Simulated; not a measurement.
Series [Mn(IV)(acac)2X2]: PBE-D4/def2-TZVP single points on relaxed structures, gas phase. HOMO and LUMO are taken over both spins. Binding counts from free atoms in the multiplicity of their measured ground term, without zero-point energy. Sets without diffuse functions give affinities that are too small. The spins of the ions were chosen, not always searched. Names give formal oxidation states. A dash marks a value that wasn't run or was left out as unsound. The structures are stationary points that may keep the symmetry of their start. Remarks come from the PBE and PBE0 runs and from stability tests at other levels; not every state was tested. A HOMO above zero means that the electron is unbound at that level and held by the basis, or that self-interaction error raises the level; the energy of removing that electron tells which.

```csv
species,atoms,state,geometry,HOMO (eV),LUMO (eV),gap (eV),vertical EA (eV),binding per atom (eV),point group (within 0.1 Å),remarks
cis-MnBr2(acac)2 (C10H14Br2MnO4),31,quartet,PBE-D4/def2-SVP,-5.64,-4.16,1.48,–,4.61,C2,spin-contaminated (⟨S²⟩ up to 3.97)
cis-MnF2(acac)2 (C10H14F2MnO4),31,quartet; reduced ion quintet,PBE-D4/def2-SVP,-5.74,-3.80,1.94,1.21,4.72,C2,HOMO above zero (-1 quintet)
trans-Mn(OH)2(acac)2 (C10H16MnO6),33,quartet; reduced ion quintet,PBE-D4/def2-SVP,-5.06,-3.43,1.63,0.96,4.65,–,HOMO above zero (-1 quintet)
```

Q: Estimate the rows for trans-MnBr2(acac)2 (C10H14Br2MnO4) (quartet; reduced ion quintet, PBE-D4/def2-SVP geometry).

A: 
| species | atoms | state | geometry | HOMO (eV) | LUMO (eV) | gap (eV) | vertical EA (eV) | binding per atom (eV) | point group (within 0.1 Å) | remarks |
| --- | --- | --- | --- | --- | --- | --- | --- | --- | --- | --- |
| trans-MnBr2(acac)2 (C10H14Br2MnO4) | 31 | quartet; reduced ion quintet | PBE-D4/def2-SVP | -5.80 | -4.33 | 1.47 | 1.75 | 4.61 | D2h | spin-contaminated (⟨S²⟩ up to 3.92), HOMO above zero (-1 quintet) |

The gap (eV) runs from 1.47 (trans-MnBr2(acac)2) to 1.94 (cis-MnF2(acac)2). The vertical EA (eV) runs from 0.96 (trans-Mn(OH)2(acac)2) to 1.75 (trans-MnBr2(acac)2).

Run times: 15 of the runs behind this (inputs of 31 to 33 atoms) took 8.5 s to 2.4 min of wall time each (median 16 s), on 2 to 8 threads of AMD EPYC 7R13 or Intel Xeon 6975P-C, plus one NVIDIA H100 GPU for 11 of the runs. Among them: PBE-D4/def2-TZVP single point (7 runs), 8.5 to 19 s each on 2 to 8 threads, plus one NVIDIA H100 GPU for 5 of the runs; PBE-D4/def2-SVP relaxation (4 runs), 37 s to 2.4 min each on 2 to 8 threads, plus one NVIDIA H100 GPU for 3 of the runs. Each time covers all that its run computed. The hosts and some GPUs were shared, so the times are rough. The program was a development build.
